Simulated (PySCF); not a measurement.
Spin–spin couplings to the heavy atom in `C[Si@H]([TeH])[SiH2]N`, CH9NSi2Te

Cartesian coordinates in Å; atom numbers follow the order of the lines, from 1:
```xyz
14

C    -2.334   -0.247   -0.053
Si   -0.657    0.196    0.674
Te   -0.131    2.655    0.398
Si    1.137   -0.924   -0.330
N     2.568   -0.220    0.346
H    -2.555   -1.311    0.132
H    -3.131    0.361    0.400
H    -2.341   -0.076   -1.140
H    -0.657    0.028    2.161
H    -0.044    2.476   -1.257
H     1.133   -2.393   -0.044
H     0.944   -0.785   -1.819
H     2.574    0.790    0.460
H     3.483   -0.560    0.069
```

Method: indirect couplings at PBE0/pcJ-1 (dyall-v2z on Te, pcJ-1 with s functions decontracted on Si), no solvent, Gaussian nuclear model, PBE0-D3(BJ)/def2-SVP geometry; PySCF integrals, density fitting.

Non-relativistic values:
| coupling | atoms | J (Hz) |
| --- | --- | --- |
| 1J(125Te,29Si) | Te3 – Si2 | -206.6 |
| 1J(125Te,1H) | Te3 – H10 | 27.5 |
| 2J(125Te,13C) | Te3 – C1 | 1.0 |
| 2J(125Te,29Si) | Te3 – Si4 | -12.0 |
| 2J(125Te,1H) | Te3 – H9 | -99.3 |
| 3J(125Te,15N) | Te3 – N5 | 2.2 |
| 3J(125Te,1H) | Te3 – H6/H7/H8 | -2.8 |
| 3J(125Te,1H) | Te3 – H11 | 4.5 |

What do two-component X2C with spin–orbit coupling give?

Results:


```
      coupling           atoms  with spin–orbit (Hz)
1J(125Te,29Si)       Te3 – Si2                -292.5
  1J(125Te,1H)       Te3 – H10                 280.5
 2J(125Te,13C)        Te3 – C1                  10.4
2J(125Te,29Si)       Te3 – Si4                 -22.8
  2J(125Te,1H)        Te3 – H9                -125.5
 3J(125Te,15N)        Te3 – N5                   1.2
  3J(125Te,1H)  Te3 – H6/H7/H8                   0.7
  3J(125Te,1H)       Te3 – H11                  12.9
```

The largest listed coupling, 1J(125Te,29Si), ends at 1.42 times its non-relativistic value. Couplings to Si carry a basis uncertainty of about 7 % in this double-zeta set. Equivalent partners are averaged, as under fast rotation. In the static structure 3J(125Te,1H) spreads over 2.7, -1.1, 0.4 Hz.

Timing: of two timed runs behind this (inputs of 14 atoms), the shorter needed 4.1 min of wall time and the longer 5.9 min, on one thread of Arm Neoverse V1. The hosts were shared with other jobs, which can slow a run.
